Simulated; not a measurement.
The numbers below are computed, except where a source is named.
Db V, configuration [Rn] 5f14 6d1. Level of theory: Dirac Kohn-Sham, PBE, spin-unpolarised, spherical densities, finite nucleus; open shells are shared between the two j in proportion to 2j + 1; Fermi nuclear charge, rms radius 5.96 fm (estimated from 0.836 A^(1/3) + 0.57 fm) (a radial shooting solver on a logarithmic mesh with Libxc functionals).

Unscreened Slater integrals over Kohn-Sham orbitals (cm^-1). Large and small components are both included.

\begin{tabular}{lr}
integral & value \\ \hline
F0(6d5/2,6d5/2) & 98971 \\
F2(6d5/2,6d5/2) & 53677 \\
F4(6d5/2,6d5/2) & 36151 \\
F0(6d5/2,6d3/2) & 101200 \\
F2(6d5/2,6d3/2) & 54710 \\
G2(6d5/2,6d3/2) & 54524 \\
G4(6d5/2,6d3/2) & 36724 \\
F0(6d5/2,5f7/2) & 122110 \\
F2(6d5/2,5f7/2) & 37588 \\
F4(6d5/2,5f7/2) & 19147 \\
G1(6d5/2,5f7/2) & 16121 \\
G3(6d5/2,5f7/2) & 13380 \\
G5(6d5/2,5f7/2) & 10460 \\
F0(6d5/2,5f5/2) & 122520 \\
F2(6d5/2,5f5/2) & 36632 \\
F4(6d5/2,5f5/2) & 18385 \\
G1(6d5/2,5f5/2) & 14678 \\
G3(6d5/2,5f5/2) & 12444 \\
G5(6d5/2,5f5/2) & 9797.1 \\
F0(6d3/2,6d3/2) & 103640 \\
F2(6d3/2,6d3/2) & 56096 \\
F0(6d3/2,5f7/2) & 127220 \\
F2(6d3/2,5f7/2) & 41174 \\
G3(6d3/2,5f7/2) & 15659 \\
G5(6d3/2,5f7/2) & 12131 \\
F0(6d3/2,5f5/2) & 127690 \\
F2(6d3/2,5f5/2) & 40178 \\
G1(6d3/2,5f5/2) & 17760 \\
G3(6d3/2,5f5/2) & 14599 \\
F0(5f7/2,5f7/2) & 219650 \\
F2(5f7/2,5f7/2) & 110130 \\
F4(5f7/2,5f7/2) & 72490 \\
F6(5f7/2,5f7/2) & 53475 \\
F0(5f7/2,5f5/2) & 222580 \\
F2(5f7/2,5f5/2) & 111600 \\
F4(5f7/2,5f5/2) & 73495 \\
G2(5f7/2,5f5/2) & 111360 \\
G4(5f7/2,5f5/2) & 73361 \\
G6(5f7/2,5f5/2) & 54139 \\
F0(5f5/2,5f5/2) & 225640 \\
F2(5f5/2,5f5/2) & 113250 \\
F4(5f5/2,5f5/2) & 74642 \\
\end{tabular}

The calculation behind this needed 0.16 s of wall time on one thread (processor not recorded).
